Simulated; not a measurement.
All-electron atom: the palladium ion Pd21+ in [Ne] 3s1.5 3p6 3d7 4f0.5 (fractional occupations, a model configuration).

Calculated with a radial shooting solver on a logarithmic mesh with Libxc functionals: scalar-relativistic Kohn-Sham, LDA (Slater exchange, Perdew-Wang correlation), spin-unpolarised, spherical densities, point nucleus.

Energy parts (eV):
part                       energy
total                 -130620.175
kinetic                135668.731
electron-nucleus      -297200.951
Hartree                 34017.254
exchange-correlation    -3105.209

Orbitals (lengths in bohr, moments of r in powers of bohr; <r^-3> diverges for s and p1/2):
| orbital | occ. | eigenvalue (eV) | <r> | <r^-3> |
|---|---|---|---|---|
| 1s | 2 | -24877.63 | 0.03188 | - |
| 2s | 2 | -4249.596 | 0.1380 | - |
| 2p | 6 | -3890.686 | 0.1202 | 3521 |
| 3s | 1.5 | -1283.075 | 0.3643 | - |
| 3p | 6 | -1164.911 | 0.3593 | 695.8 |
| 3d | 7 | -985.4780 | 0.3290 | 98.50 |
| 4s | 0 | -589.0510 | 0.7505 | - |
| 4p | 0 | -545.1043 | 0.7669 | 210.4 |
| 4d | 0 | -479.8895 | 0.7765 | 28.98 |
| 4f | 0.5 | -415.9887 | 0.7472 | 5.944 |
| 5f | 0 | -260.9343 | 1.358 | 3.002 |

The highest occupied level is 4f at -415.99 eV. The configuration is held as typed, so some empty levels lie below it. The density falls to 0.001 e/bohr^3 at r = 1.51 bohr. Summed over all electrons, <r^2> = 2.479 bohr^2, which gives a Langevin (diamagnetic) susceptibility term of -1.96 x 10^-6 cm^3/mol.

The run behind this needed 0.09 s (wall time) on one thread of Arm Neoverse V2. The host was shared, so the time is rough.
